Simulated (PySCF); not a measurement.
PySCF input for Ga(Cl)2(NH3) (Cl₂GaH₃N), SMILES [Cl][Ga+]([Cl])<-[NH3] (connectivity only; charge and spin as stated), charge +1, multiplicity 1, PBE/def2-TZVP. Coordinates come from a B3LYP-D3(BJ)/def2-SVP optimisation. The spin state was assumed, not searched. The isomer is the one that the SMILES or the coordinates give; other isomers of the formula were not compared.

```python
import numpy as np
from pyscf import gto, scf, dft, lo
from pyscf.data import radii
from pyscf.prop.polarizability import rks as pol

mol = gto.M(
    atom='''
    Ga   -0.00035661   -0.03483309   -0.00940686
    Cl    1.40098334    0.99131727   -1.17754697
    Cl   -1.40431016    0.32056871    1.50224672
    N     0.00730677   -2.01086959   -0.49353710
    H    -0.55974178   -2.19876365   -1.33253201
    H    -0.37896506   -2.59395846    0.26129622
    H     0.95517001   -2.35342657   -0.70228795
    ''',
    basis='def2-TZVP',
    charge=1,
    spin=0,
    max_memory=1600,
    verbose=4,
)
mf = dft.RKS(mol, xc='pbe').density_fit(auxbasis='def2-universal-jkfit')
mf.grids.level = 3
mf.conv_tol = 1e-10
mf.max_cycle = 100
mf.kernel()
mf.analyze()

# [left out here: the lines that compute and print the populations, bond orders and multipoles]
```

Log of the run:

```
PySCF version 2.14.0

[INPUT] verbose = 4
[INPUT] num. atoms = 7
[INPUT] num. electrons = 74
[INPUT] charge = 1
[INPUT] spin (= nelec alpha-beta = 2S) = 0
[INPUT] symmetry False subgroup None
[INPUT] Mole.unit = angstrom
[INPUT] Symbol           X                Y                Z      unit          X                Y                Z       unit  Magmom
[INPUT]  1 Ga    -0.000356610000  -0.034833090000  -0.009406860000 AA   -0.000673895233  -0.065825000172  -0.017776389092 Bohr   0.0
[INPUT]  2 Cl     1.400983340000   0.991317270000  -1.177546970000 AA    2.647474817678   1.873318142852  -2.225241272111 Bohr   0.0
[INPUT]  3 Cl    -1.404310160000   0.320568710000   1.502246720000 AA   -2.653761596344   0.605787066005   2.838834872326 Bohr   0.0
[INPUT]  4 N      0.007306770000  -2.010869590000  -0.493537100000 AA    0.013807794155  -3.799992797316  -0.932649951312 Bohr   0.0
[INPUT]  5 H     -0.559741780000  -2.198763650000  -1.332532010000 AA   -1.057758664677  -4.155061111149  -2.518120551116 Bohr   0.0
[INPUT]  6 H     -0.378965060000  -2.593958460000   0.261296220000 AA   -0.716140174179  -4.901871067899   0.493778293184 Bohr   0.0
[INPUT]  7 H      0.955170010000  -2.353426570000  -0.702287950000 AA    1.805009721298  -4.447331671575  -1.327131886082 Bohr   0.0

nuclear repulsion = 444.00703740243
number of shells = 65
number of NR pGTOs = 296
number of NR cGTOs = 171
basis = def2-TZVP
ecp = {}


******** <class 'pyscf.df.df_jk.DFRKS'> ********
method = DFRKS
initial guess = minao
damping factor = 0
level_shift factor = 0
DIIS = <class 'pyscf.scf.diis.CDIIS'>
diis_start_cycle = 1
diis_space = 8
diis_damp = 0
SCF conv_tol = 1e-10
SCF conv_tol_grad = None
SCF max_cycles = 100
direct_scf = False
XC library pyscf.dft.libxc version 7.1.2
    S. Lehtola, C. Steigemann, M. J. T. Oliveira, and M. A. L. Marques,  SoftwareX 7, 1–5 (2018)
XC functionals = pbe
    J. P. Perdew, K. Burke, and M. Ernzerhof,  Phys. Rev. Lett. 77, 3865 (1996)
[...]
MO #87  energy= 0.856442058618902  occ= 0
MO #88  energy= 0.862777018181381  occ= 0
MO #89  energy= 0.899350198084456  occ= 0
MO #90  energy= 0.939643869452723  occ= 0
MO #91  energy= 0.976089805420045  occ= 0
MO #92  energy= 1.01499572662505   occ= 0
MO #93  energy= 1.04272910176039   occ= 0
MO #94  energy= 1.10626408211587   occ= 0
MO #95  energy= 1.10797863390056   occ= 0
MO #96  energy= 1.25979856388038   occ= 0
MO #97  energy= 1.46414601693495   occ= 0
MO #98  energy= 1.4679504954237    occ= 0
MO #99  energy= 1.48737075216802   occ= 0
MO #100 energy= 1.49606462953706   occ= 0
MO #101 energy= 1.5097616386891    occ= 0
MO #102 energy= 1.51208220686432   occ= 0
MO #103 energy= 1.56305974367717   occ= 0
MO #104 energy= 1.56698533627108   occ= 0
MO #105 energy= 1.61830875005117   occ= 0
MO #106 energy= 1.6294804956576    occ= 0
MO #107 energy= 1.63165040094687   occ= 0
MO #108 energy= 1.64630066367132   occ= 0
MO #109 energy= 1.66233522581563   occ= 0
MO #110 energy= 1.77209782094199   occ= 0
MO #111 energy= 1.79172435641089   occ= 0
MO #112 energy= 1.79430294683953   occ= 0
MO #113 energy= 1.81783574591131   occ= 0
MO #114 energy= 1.8188723698698    occ= 0
MO #115 energy= 1.82033380843107   occ= 0
MO #116 energy= 1.82717702423922   occ= 0
MO #117 energy= 1.8385677650244    occ= 0
MO #118 energy= 1.84462209554724   occ= 0
MO #119 energy= 1.86061538922348   occ= 0
MO #120 energy= 1.86217522693957   occ= 0
MO #121 energy= 1.90541860910031   occ= 0
MO #122 energy= 1.91830124239205   occ= 0
MO #123 energy= 1.94023707738585   occ= 0
MO #124 energy= 1.95528660665708   occ= 0
MO #125 energy= 1.96869717794987   occ= 0
MO #126 energy= 1.98973314442935   occ= 0
MO #127 energy= 1.99585012613544   occ= 0
MO #128 energy= 2.00034443648116   occ= 0
MO #129 energy= 2.02401548475704   occ= 0
MO #130 energy= 2.03262151258858   occ= 0
MO #131 energy= 2.04748598687487   occ= 0
MO #132 energy= 2.06636964006918   occ= 0
MO #133 energy= 2.12058966807781   occ= 0
MO #134 energy= 2.12982984477065   occ= 0
MO #135 energy= 2.17469554704648   occ= 0
MO #136 energy= 2.20236473124657   occ= 0
MO #137 energy= 2.23452066158062   occ= 0
MO #138 energy= 2.24737286506864   occ= 0
MO #139 energy= 2.26455353609099   occ= 0
MO #140 energy= 2.39510185559866   occ= 0
MO #141 energy= 2.43225605102571   occ= 0
MO #142 energy= 2.57208980141185   occ= 0
MO #143 energy= 2.59047904287448   occ= 0
MO #144 energy= 2.76362869500812   occ= 0
MO #145 energy= 2.89091554032795   occ= 0
MO #146 energy= 2.92230991688225   occ= 0
MO #147 energy= 2.96852591001715   occ= 0
MO #148 energy= 3.62483208262095   occ= 0
MO #149 energy= 3.82385343348762   occ= 0
MO #150 energy= 3.90967096433647   occ= 0
MO #151 energy= 3.93040701234527   occ= 0
MO #152 energy= 3.98975932683258   occ= 0
MO #153 energy= 4.10076701124445   occ= 0
MO #154 energy= 4.34309360020798   occ= 0
MO #155 energy= 4.36336838828814   occ= 0
MO #156 energy= 4.48853266810014   occ= 0
MO #157 energy= 4.50720487381469   occ= 0
MO #158 energy= 4.57727199967206   occ= 0
MO #159 energy= 4.95245803389435   occ= 0
MO #160 energy= 4.97133533549325   occ= 0
MO #161 energy= 5.11067272440278   occ= 0
MO #162 energy= 5.30660771203683   occ= 0
MO #163 energy= 10.3377919113296   occ= 0
MO #164 energy= 10.3640611845505   occ= 0
MO #165 energy= 10.3688824092391   occ= 0
MO #166 energy= 10.3744878836181   occ= 0
MO #167 energy= 10.6601997292702   occ= 0
MO #168 energy= 10.722457528643    occ= 0
MO #169 energy= 24.4515539359353   occ= 0
MO #170 energy= 24.6961242844786   occ= 0
MO #171 energy= 31.0770145171337   occ= 0
 ** Mulliken pop on meta-lowdin orthogonal AOs  **
 ** Mulliken pop  **
pop of  0 Ga 1s           1.99997
pop of  0 Ga 2s           1.99958
pop of  0 Ga 3s           1.99610
pop of  0 Ga 4s           0.90862
pop of  0 Ga 5s           0.01506
pop of  0 Ga 6s           0.00092
pop of  0 Ga 2px          1.99995
pop of  0 Ga 2py          1.99995
pop of  0 Ga 2pz          1.99995
pop of  0 Ga 3px          1.99984
pop of  0 Ga 3py          1.99983
pop of  0 Ga 3pz          1.99984
pop of  0 Ga 4px          0.41129
pop of  0 Ga 4py          0.45016
pop of  0 Ga 4pz          0.41044
pop of  0 Ga 5px          0.01319
pop of  0 Ga 5py          0.01019
pop of  0 Ga 5pz          0.01274
pop of  0 Ga 6px          0.00029
pop of  0 Ga 6py          0.00024
pop of  0 Ga 6pz          0.00029
pop of  0 Ga 3dxy         1.99815
pop of  0 Ga 3dyz         1.99835
pop of  0 Ga 3dz^2        1.99852
pop of  0 Ga 3dxz         1.99617
pop of  0 Ga 3dx2-y2      1.99851
pop of  0 Ga 4dxy         0.00196
pop of  0 Ga 4dyz         0.00242
pop of  0 Ga 4dz^2        0.00396
pop of  0 Ga 4dxz         0.00203
pop of  0 Ga 4dx2-y2      0.00417
pop of  0 Ga 5dxy         0.00093
pop of  0 Ga 5dyz         0.00114
pop of  0 Ga 5dz^2        0.00241
pop of  0 Ga 5dxz         0.00081
pop of  0 Ga 5dx2-y2      0.00190
pop of  0 Ga 6dxy         0.00090
pop of  0 Ga 6dyz         0.00090
pop of  0 Ga 6dz^2        0.00074
pop of  0 Ga 6dxz         0.00062
pop of  0 Ga 6dx2-y2      0.00082
pop of  0 Ga 4f-3         0.00073
pop of  0 Ga 4f-2         0.00176
pop of  0 Ga 4f-1         0.00042
pop of  0 Ga 4f+0         0.00088
pop of  0 Ga 4f+1         0.00187
pop of  0 Ga 4f+2         0.00147
pop of  0 Ga 4f+3         0.00056
pop of  1 Cl 1s           1.99999
pop of  1 Cl 2s           1.99963
pop of  1 Cl 3s           1.84124
pop of  1 Cl 4s           0.00133
pop of  1 Cl 5s           0.00020
pop of  1 Cl 2px          1.99988
pop of  1 Cl 2py          1.99989
pop of  1 Cl 2pz          1.99988
pop of  1 Cl 3px          1.68525
pop of  1 Cl 3py          1.80504
pop of  1 Cl 3pz          1.74226
pop of  1 Cl 4px          0.00189
pop of  1 Cl 4py          0.00178
pop of  1 Cl 4pz          0.00170
pop of  1 Cl 5px          0.00017
pop of  1 Cl 5py          0.00014
pop of  1 Cl 5pz          0.00015
pop of  1 Cl 6px          0.00005
pop of  1 Cl 6py          0.00006
pop of  1 Cl 6pz          0.00005
pop of  1 Cl 3dxy         0.00448
pop of  1 Cl 3dyz         0.00360
pop of  1 Cl 3dz^2        0.00273
pop of  1 Cl 3dxz         0.00501
pop of  1 Cl 3dx2-y2      0.00340
pop of  1 Cl 4dxy         0.00030
pop of  1 Cl 4dyz         0.00025
pop of  1 Cl 4dz^2        0.00018
pop of  1 Cl 4dxz         0.00031
pop of  1 Cl 4dx2-y2      0.00025
pop of  1 Cl 4f-3         0.00019
pop of  1 Cl 4f-2         0.00037
pop of  1 Cl 4f-1         0.00011
pop of  1 Cl 4f+0         0.00013
pop of  1 Cl 4f+1         0.00017
pop of  1 Cl 4f+2         0.00017
pop of  1 Cl 4f+3         0.00013
pop of  2 Cl 1s           1.99999
pop of  2 Cl 2s           1.99963
pop of  2 Cl 3s           1.84138
pop of  2 Cl 4s           0.00133
pop of  2 Cl 5s           0.00020
pop of  2 Cl 2px          1.99988
pop of  2 Cl 2py          1.99990
pop of  2 Cl 2pz          1.99988
pop of  2 Cl 3px          1.68515
pop of  2 Cl 3py          1.89061
pop of  2 Cl 3pz          1.65692
pop of  2 Cl 4px          0.00189
pop of  2 Cl 4py          0.00142
pop of  2 Cl 4pz          0.00202
pop of  2 Cl 5px          0.00017
pop of  2 Cl 5py          0.00012
pop of  2 Cl 5pz          0.00018
pop of  2 Cl 6px          0.00005
pop of  2 Cl 6py          0.00006
pop of  2 Cl 6pz          0.00004
pop of  2 Cl 3dxy         0.00220
pop of  2 Cl 3dyz         0.00252
pop of  2 Cl 3dz^2        0.00431
pop of  2 Cl 3dxz         0.00733
pop of  2 Cl 3dx2-y2      0.00287
pop of  2 Cl 4dxy         0.00017
pop of  2 Cl 4dyz         0.00019
pop of  2 Cl 4dz^2        0.00030
pop of  2 Cl 4dxz         0.00045
pop of  2 Cl 4dx2-y2      0.00020
pop of  2 Cl 4f-3         0.00008
pop of  2 Cl 4f-2         0.00020
pop of  2 Cl 4f-1         0.00007
pop of  2 Cl 4f+0         0.00015
pop of  2 Cl 4f+1         0.00039
pop of  2 Cl 4f+2         0.00031
pop of  2 Cl 4f+3         0.00008
pop of  3 N 1s            1.99989
pop of  3 N 2s            1.32702
pop of  3 N 3s            0.00137
pop of  3 N 4s            0.00176
pop of  3 N 5s            0.00011
pop of  3 N 2px           1.30318
pop of  3 N 2py           1.47949
pop of  3 N 2pz           1.31460
pop of  3 N 3px           0.00103
pop of  3 N 3py           0.00256
pop of  3 N 3pz           0.00117
pop of  3 N 4px           0.00075
pop of  3 N 4py           0.00082
pop of  3 N 4pz           0.00075
pop of  3 N 3dxy          0.00103
pop of  3 N 3dyz          0.00118
pop of  3 N 3dz^2         0.00070
pop of  3 N 3dxz          0.00122
pop of  3 N 3dx2-y2       0.00071
pop of  3 N 4dxy          0.00004
pop of  3 N 4dyz          0.00004
pop of  3 N 4dz^2         0.00002
pop of  3 N 4dxz          0.00002
pop of  3 N 4dx2-y2       0.00002
pop of  3 N 4f-3          0.00028
pop of  3 N 4f-2          0.00011
pop of  3 N 4f-1          0.00020
pop of  3 N 4f+0          0.00001
pop of  3 N 4f+1          0.00062
pop of  3 N 4f+2          0.00030
pop of  3 N 4f+3          0.00010
pop of  4 H 1s            0.68884
pop of  4 H 2s            0.00598
pop of  4 H 3s            0.00483
pop of  4 H 2px           0.00027
pop of  4 H 2py           0.00050
pop of  4 H 2pz           0.00050
pop of  5 H 1s            0.68849
pop of  5 H 2s            0.00612
pop of  5 H 3s            0.00492
pop of  5 H 2px           0.00017
pop of  5 H 2py           0.00056
pop of  5 H 2pz           0.00050
pop of  6 H 1s            0.68845
pop of  6 H 2s            0.00609
pop of  6 H 3s            0.00490
pop of  6 H 2px           0.00064
pop of  6 H 2py           0.00047
pop of  6 H 2pz           0.00013
 [note: PySCF takes these on meta-Lowdin orbitals]
 ** Mulliken atomic charges  **
charge of    0Ga =      0.74843
charge of    1Cl =     -0.10237
charge of    2Cl =     -0.10259
charge of    3N =     -0.44109
charge of    4H =      0.29908
charge of    5H =      0.29923
charge of    6H =      0.29931

WARN: System has nonzero charge 1; the dipole moment is origin-dependent.
Location of origin: [0. 0. 0.]

Dipole moment(X, Y, Z, Debye):  0.00729, -6.57793, -1.65069
Mulliken charges [ 0.5802 -0.0309 -0.0309 -0.4834  0.3203  0.3225  0.3221] spin [0. 0. 0. 0. 0. 0. 0.]
lowdin charges [-0.3152  0.3704  0.3703 -0.0562  0.2114  0.2093  0.21  ] spin [0. 0. 0. 0. 0. 0. 0.]
meta_lowdin charges [ 0.7484 -0.1024 -0.1026 -0.4411  0.2991  0.2992  0.2993] spin [0. 0. 0. 0. 0. 0. 0.]
IAO charges [ 0.8618 -0.1368 -0.1369 -0.5916  0.3343  0.3346  0.3347] spin [0. 0. 0. 0. 0. 0. 0.]
bond order Ga1-Cl2: Mayer 1.373, Wiberg (Lowdin) 2.051
bond order Ga1-Cl3: Mayer 1.373, Wiberg (Lowdin) 2.050
bond order Ga1-N4: Mayer 0.659, Wiberg (Lowdin) 0.892
bond order N4-H5: Mayer 0.885, Wiberg (Lowdin) 0.921
bond order N4-H6: Mayer 0.882, Wiberg (Lowdin) 0.922
bond order N4-H7: Mayer 0.883, Wiberg (Lowdin) 0.922
dipole / D [ 0.0073 -6.5779 -1.6507] traceless quadrupole (Buckingham) / D A [[-7.425   0.0748 -0.479 ]
 [ 0.0748 13.5568  5.25  ]
 [-0.479   5.25   -6.1318]]
ESP charges [ 0.5493 -0.0167 -0.0128 -0.5321  0.3455  0.3296  0.3372]
Isotropic polarizability 56.1981071168
Polarizability anisotropy 2.04881731672
```

The calculation finished and met its thresholds. The "Polarizability anisotropy" that PySCF prints uses only the diagonal elements of the tensor in the input frame (57.2, 54.9 and 56.5 bohr³). The off-diagonal elements are large here (xz = −16.9, xy = 4.2 bohr³), so the true, rotation-invariant anisotropy is far larger than the printed 2.05 bohr³. The isotropic value is not affected.

Cost: about 40 core-seconds (a rough figure).
